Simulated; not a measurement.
Polarisability of the hassium ion Hs2+, [Rn] 5f14 6d5 7s1, at imaginary frequency. Calculated with a radial shooting solver on a logarithmic mesh with Libxc functionals: scalar-relativistic Kohn-Sham, LB94 model potential, spin-polarised, spherical densities, finite nucleus; open shells are filled with parallel spins first (spin-orbit coupling, left out, can overturn this in heavy ions); Fermi nuclear charge, rms radius 5.97 fm (estimated from 0.836 A^(1/3) + 0.57 fm). Response by self-consistent Sternheimer equations with the Hartree and adiabatic LDA kernel, the relativistic mass of each level held fixed and spin-orbit coupling left out.

w (hartree)  alpha1(iw) (bohr^3)
0.00266                    17.11
0.0143                     17.10
0.0360                     17.03
0.0697                     16.81
0.118                      16.29
0.186                      15.26
0.280                      13.59
0.413                      11.33
0.605                      8.810
0.892                      6.375
1.35                       4.256
2.12                       2.565
3.59                       1.337
6.94                      0.5421
17.5                      0.1263

Static values: alpha1 = 17.11 bohr^3 (2.536 angstrom^3; uncoupled 29.57). C6 = 148.8, triple-dipole C9 = 1719 atomic units. One-pole (London) frequency 4 C6 / (3 alpha1^2) = 0.678 hartree, against 1.106 for minus the highest occupied eigenvalue.

Timing: the run behind this took 4.3 s (wall time) on one thread (processor not recorded).
